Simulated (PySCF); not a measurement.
## How the electrostatic solvation energy scales with the dielectric constant

System: BrHg (SMILES [Br][Hg+]), charge +1, singlet, geometry from GFN2-xTB (such geometries of metal compounds can be far from the true shape) (core potentials on Hg). Level: M062X/def2-SVPD (PySCF). Sums are taken with unrounded values, so a last digit can differ.

IEF-PCM at a fixed geometry gives E(solvent) - E(gas) = -96.78 kcal/mol in acetonitrile (ε = 35.688). Other solvents: dichloromethane (ε = 8.93), tetrahydrofuran (ε = 7.4257), n-hexane (ε = 1.8819).

Q: Estimate the other solvents by scaling with f(ε) = 1 - 1/ε (Born, for a charge).

A: f = 0.9720 for acetonitrile; each estimate is -96.78 × f(ε)/0.9720.
| solvent | f(ε) | estimate (kcal/mol) | IEF-PCM run (kcal/mol) |
|---|---|---|---|
| dichloromethane | 0.8880 | -88.42 | -86.69 |
| tetrahydrofuran | 0.8653 | -86.16 | -84.06 |
| n-hexane | 0.4686 | -46.66 | -42.47 |
A sphere with this energy has the Born radius q²f/(2|ΔE|) = 1.67 Å. Cavity and dispersion terms are in neither column.
